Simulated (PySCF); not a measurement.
Method: PBE-D3(BJ)/def2-TZVP // B3LYP-D3(BJ)/def2-SVP (PySCF). Isolated molecules, 0 K electronic values unless said otherwise. One relaxed conformer stands for a flexible species; it need not be the lowest. Excitations are Tamm–Dancoff values on a coarser integration grid. The basis has no diffuse functions, so Rydberg states are missing or too high.

Reference species (SMILES): `CC[Si](C)(CC)CC` (neutral, multiplicity 1).

The HOMO–LUMO gap is 6.49 eV, the S1 oscillator strength comes out as 0.007 and the HOMO comes out as -6.39 eV. The S1–T1 gap (TDA) is 0.10 eV.

Changed species: `CC[Si](C)(C)C` (C–C–Si–C torsion 60°) (1 of 4 CH3 replaced by C2H5; the reference has 3 of 4 CH3 replaced by C2H5).

Task: What does the change do to the HOMO–LUMO gap, S1 oscillator strength, HOMO and S1–T1 gap (TDA)?

Result: the HOMO–LUMO gap rises by 0.13 eV, to 6.62 eV; the S1 oscillator strength stays essentially unchanged; the HOMO decreases by 0.14 eV, to -6.53 eV; the S1–T1 gap (TDA) stays essentially unchanged.
